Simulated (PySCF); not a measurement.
**What settings do to a single point of Nd(CN)3**

The sound run of Nd(CN)3 (singlet in the valence; each metal's 4f electrons, 3 of them, lie in its core potential, out of spins and levels) uses PySCF 2.14.0, RKS r2SCAN, Nd lcecp-1-SVP with ECP49, C def2-SVP, N def2-SVP; non-relativistic Hamiltonian with scalar-relativistic core potentials where named; density fitting; no spin-orbit coupling, grid (50, 194), threshold 1e-8 Eh and 55 cycles, at the relaxed geometry:

```xyz
7

Nd    0.0000    0.0000    0.0000
C     2.4171    0.0000    0.0000
N     3.5893    0.0001    0.0000
C    -1.2086    2.0933    0.0000
N    -1.7947    3.1084    0.0000
C    -1.2085   -2.0933    0.0000
N    -1.7946   -3.1084    0.0000
```

There Nd1 has a Mulliken charge of 1.41 e and the dipole about the centre of mass is 0.00 D. Each run below changes one thing and starts from free metal ions and neutral atoms unless it says otherwise; with 55 cycles, smearing, a level shift and second-order steps follow where DIIS fails, and their cycles count. Energy shifts count from the sound run. On f atoms grids over 110 angular points are at least (60, 302).

| change | outcome | cycles | energy shift (eV) | largest force component (eV/Å) | charge on Nd1 (e) | dipole about the centre of mass (D) |
| --- | --- | --- | --- | --- | --- | --- |
| start from a density of up to 30 smeared cycles (not counted) | converged | 8 | 0.0000 | 0.00 | 1.41 | 0.00 |
| grid (40, 110) | converged | 10 | 0.0103 | 0.03 | 1.41 | 0.00 |
| all coordinates × 1.05 | converged | 10 | 0.74 | 5.62 | 1.50 | 0.00 |
| cycle limit 5 | not converged | 5 | – | – | – | – |
| threshold 1e-06 | converged | 7 | 0.0000 | 0.01 | 1.41 | 0.00 |

Q: How does the run with this change end: N7 put 0.5 Å from Nd1, limit 90 cycles?

A: outcome not converged, cycles 90.

Forces carry noise of the integration grid, about 0.01 to 0.03 eV/Å.

No frequency check is given that shows the relaxed geometry to be a minimum. An lcecp potential fixes the number of 4f electrons, so in runs with it no electron can move into or out of that shell.

Timing: 8 timed runs behind this (inputs of 7 atoms; 2 unconverged or failed) lasted 2.5 to 35 s of wall time each (median 6.8 s), on 2 threads of Arm Neoverse V2. The hosts were shared, so the times are rough.
